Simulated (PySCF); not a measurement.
Al(Me)(OH)2(OH2) (CH₇AlO₃), SMILES O.[CH3][Al]([OH])[OH] (of its parts, which are bonded in the computed structure), neutral, multiplicity 1. Atoms are numbered in the order given.

```xyz
12

Al     0.1735    -0.0466    -0.1725
C      1.5981     1.2362    -0.5425
H      2.2367     0.9055    -1.3797
H      2.2610     1.3857     0.3256
H      1.1912     2.2216    -0.8232
O      0.5009    -1.4892     0.7461
H      1.3414    -1.9426     0.7998
O     -1.2257    -0.1423    -1.2078
H     -1.2446    -0.3023    -2.1502
O     -1.1119     0.4904     1.2431
H     -1.0301    -0.3156     1.7836
H     -1.9059     0.3657     0.6891
```
Charge 0, spin multiplicity 1.

The structure is a stationary point at PBE0-D3(BJ)/def2-SVP. Other conformers were not sampled.

These are HF/def2-TZVP (PySCF) values and carry that method's errors.

ESP charges are fitted to the potential on shells at 1.4 to 2.0 van der Waals radii. Atomic charges (e):

| atom | ESP fit | Mulliken |
|---|---|---|
| Al1 | 1.31 | 0.93 |
| C2 | -0.90 | -0.65 |
| H3 | 0.15 | 0.11 |
| H4 | 0.17 | 0.12 |
| H5 | 0.18 | 0.12 |
| O6 | -1.01 | -0.76 |
| H7 | 0.44 | 0.33 |
| O8 | -1.01 | -0.77 |
| H9 | 0.45 | 0.33 |
| O10 | -0.71 | -0.58 |
| H11 | 0.46 | 0.41 |
| H12 | 0.47 | 0.42 |
